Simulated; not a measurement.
Results of a calculation; reference values are marked as such.
Neutral rutherfordium inside a hard spherical wall (all orbitals vanish at R), configuration held at [Rn] 5f14 6d2 7s2 and not refilled when levels cross. Code: a radial shooting solver on a logarithmic mesh with Libxc functionals. Model: scalar-relativistic Kohn-Sham, PBE, spin-polarised, spherical densities, point nucleus; open shells are filled with parallel spins first (spin-orbit coupling, left out, can overturn this in heavy ions). Eigenvalues in eV for spin up, with the zero of energy where the potential of the charges vanishes at infinity; a dash marks a level that is unbound or too diffuse for the functional's potential to be trusted. A positive occupied level is held by the wall or, in an anion where self-interaction has pushed it up, behind a barrier. The pressure on the wall is -dE/dV.

R (bohr)	E (hartree)	kinetic (hartree)	e(6p)	e(5f)	e(7s)	e(6d)	e(7p, empty)	e(7d, empty)	pressure (GPa)
free	-38524.8073	48611.139	-33.546	-17.383	-6.228	-2.484	-1.361	-	0
15	-38524.8073	48611.139	-33.544	-17.381	-6.226	-2.483	-1.351	1.138	< 0.0001
10	-38524.8063	48611.148	-33.449	-17.284	-6.162	-2.402	-1.125	2.998	0.0247
8	-38524.7991	48611.202	-33.096	-16.919	-5.904	-2.095	-0.484	5.521	0.318
7	-38524.7833	48611.306	-32.589	-16.393	-5.497	-1.642	0.391	8.065	1.23
4	-38524.0721	48614.552	-25.715	-8.900	4.460	6.251	18.110	40.704	139
3.5	-38523.3571	48617.632	-22.151	-4.838	12.351	11.296	30.789	59.685	398
3	-38521.6713	48624.885	-15.697	2.411	28.568	20.814	54.974	92.996	1350
2.5	-38517.0661	48644.118	-1.776	16.913	65.752	41.269	105.73	157.74	5700
2	-38501.9944	48702.862	35.002	49.488	162.46	93.411	226.86	301.80	31700
1.5	-38438.6228	48928.924	164.54	137.33	462.26	262.89	577.28	691.21	268000

Run times: 11 timed runs behind this took 0.37 to 0.44 s of wall time each (median 0.39 s), on one thread (processor not recorded).
